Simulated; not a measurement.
Results of a calculation; reference values are marked as such.
Correlation energies from several functionals, in hartree. Species: Cl2+ [Ne] 3s2 3p3; Hs2+ [Rn] 5f14 6d5 7s1; Be+ [He] 2s1; Pa38+ [Kr] 4d10 4f7; Rb34+ [He] 2s1. Code: a radial shooting solver on a logarithmic mesh with Libxc functionals. Model: non-relativistic Kohn-Sham, LDA (Slater exchange, Perdew-Wang correlation), spin-polarised, spherical densities, point nucleus. Every spin shell is full or empty, so the densities are truly spherical. Functionals are evaluated on that one density, not self-consistently.

functional      Cl2+     Hs2+        Be+    Pa38+      Rb34+
PW92         -1.1950  -11.559   -0.17228  -6.4971   -0.34136
VWN5         -1.2012  -11.605   -0.17312  -6.5199   -0.34214
PZ           -1.1889  -11.570   -0.17149  -6.5011   -0.34175
Wigner      -0.70570  -5.6361   -0.10851  -2.8614   -0.11930
PBE         -0.55304  -6.9911  -0.053690  -3.4589  -0.058852
PBEsol      -0.65046  -7.7714  -0.068555  -3.9002  -0.077899
PW91        -0.61160  -7.4752  -0.061737  -3.8050  -0.088872
AM05         -1.0832  -10.971   -0.15060  -6.1225   -0.29896
OP (B88)    -0.57976  -5.8081  -0.068420  -3.0266  -0.090455
TPSS        -0.55911  -6.9805  -0.051880  -3.4616  -0.057324
revTPSS     -0.57299  -7.0258  -0.054803  -3.4799  -0.059191
SCAN        -0.55305  -7.0493  -0.050331  -3.4442  -0.062622
r2SCAN      -0.55842  -7.0485  -0.050397  -3.4504  -0.062764
B95         -0.65436  -8.7547  -0.061788  -4.6694   -0.12141
Tao-Mo      -0.50700  -6.8672  -0.036904  -3.3807  -0.041680

Cost: 5 timed runs behind this took 0.1 to 0.5 s of wall time each (median 0.18 s), on one thread (processor not recorded).
